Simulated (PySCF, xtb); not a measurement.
Al2(mu-Br)2(H)4 (Al2Br2H4), SMILES [AlH2][Br].[AlH2][Br] (of the two monomers; the molecule is their bridged dimer), neutral, multiplicity 1.

Harmonic wavenumbers (cm⁻¹) from xtb 6.7.1 with GFN2-xTB at its own minimum, in rising order: 27, 95, 193, 272, 292, 307, 380, 397, 414, 419, 491, 657, 700, 723, 1831, 1832, 1856, 1865.

Q: What does B3LYP-D3(BJ)/def2-SVP (PySCF 2.14.0) give at its own minimum? (The exact figures need the calculation; the answer reports its results.)

A: 24, 133, 206, 277, 287, 292, 429, 444, 447, 462, 605, 704, 734, 753, 1968, 1972, 1990, 1992. Paired by order, the mean absolute difference is 56 cm⁻¹ and the zero-point energies are 18.2 and 19.6 kcal/mol.
